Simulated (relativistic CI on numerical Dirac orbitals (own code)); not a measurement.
Level scheme of Rn75+

Calculated at this level of theory: Dirac-Coulomb-Breit CI, KLI orbitals optimised for each configuration, model QED (radiative potential, 1s self-energy scaled to tabulated hydrogen-like ionisation energies), unscaled Slater integrals (own radial code, finite nucleus).

Configuration list (outside the closed core [Ne]): 3s, 3p, 3d, 4s, 4p, 4d, 4f, 5s, 5p, 5d, 5f, 5g, 6s, 6p, 6d, 7s, 7p. Levels of other configurations are missing.

The lowest level is 3s 2S_1/2, with 100 % of that term; Hund's rules for 3s give 2S with J = 1/2, in agreement.

```tsv
No.	Configuration	Term	J	E (10³ cm⁻¹)	%	Next component (%)	Landé g	jj configuration (%)
1	3s	2S	1/2	0.0	100		1.975	3s (100)
2	3p	2P°	1/2	1646.1	100		0.638	3p1/2 (100)
3	3p	2P°	3/2	7863.3	100		1.314	3p3/2 (100)
4	3d	2D	3/2	9676.6	100		0.780	3d3/2 (100)
5	3d	2D	5/2	11041.3	100		1.182	3d5/2 (100)
6	4s	2S	1/2	38011.7	100		1.987	4s (100)
7	4p	2P°	1/2	38687.6	100		0.651	4p1/2 (100)
8	4p	2P°	3/2	41234.6	100		1.323	4p3/2 (100)
9	4d	2D	3/2	41921.7	100		0.789	4d3/2 (100)
10	4d	2D	5/2	42511.1	100		1.190	4d5/2 (100)
11	4f	2F°	5/2	42860.1	100		0.847	4f5/2 (100)
12	4f	2F°	7/2	43120.7	100		1.133	4f7/2 (100)
13	5s	2S	1/2	54862.8	100		1.993	5s (100)
14	5p	2P°	1/2	55200.4	100		0.657	5p1/2 (100)
15	5p	2P°	3/2	56479.6	100		1.327	5p3/2 (100)
16	5d	2D	3/2	56815.4	100		0.793	5d3/2 (100)
17	5d	2D	5/2	57119.1	100		1.194	5d5/2 (100)
18	5f	2F°	5/2	57292.7	100		0.850	5f5/2 (100)
19	5f	2F°	7/2	57426.8	100		1.137	5f7/2 (100)
20	5g	2G	7/2	57450.4	100		0.882	5g7/2 (100)
21	5g	2G	9/2	57529.7	100		1.105	5g9/2 (100)
22	6s	2S	1/2	63761.8	100		1.996	6s (100)
23	6p	2P°	1/2	63953.5	100		0.660	6p1/2 (100)
24	6p	2P°	3/2	64683.6	100		1.329	6p3/2 (100)
25	6d	2D	3/2	64873.1	100		0.795	6d3/2 (100)
26	6d	2D	5/2	65049.0	100		1.196	6d5/2 (100)
27	7s	2S	1/2	69021.3	100		1.998	7s (100)
28	7p	2P°	1/2	69140.3	100		0.661	7p1/2 (100)
29	7p	2P°	3/2	69595.3	100		1.331	7p3/2 (100)
```

Energies count from the lowest computed level; ° marks odd parity. Filled j subshells are mostly left out of the jj labels.

The mean weight of the leading LS term, summed over parents, in these 29 levels is 100 %, and that of the leading jj configuration (from the same eigenvectors) 100 %.

At this charge energies of transitions that change n are usually good to better than 1 %, and those within a shell (Δn = 0) to a few per cent.

Timing: the run behind this took 0.7 s on one thread (processor not recorded).
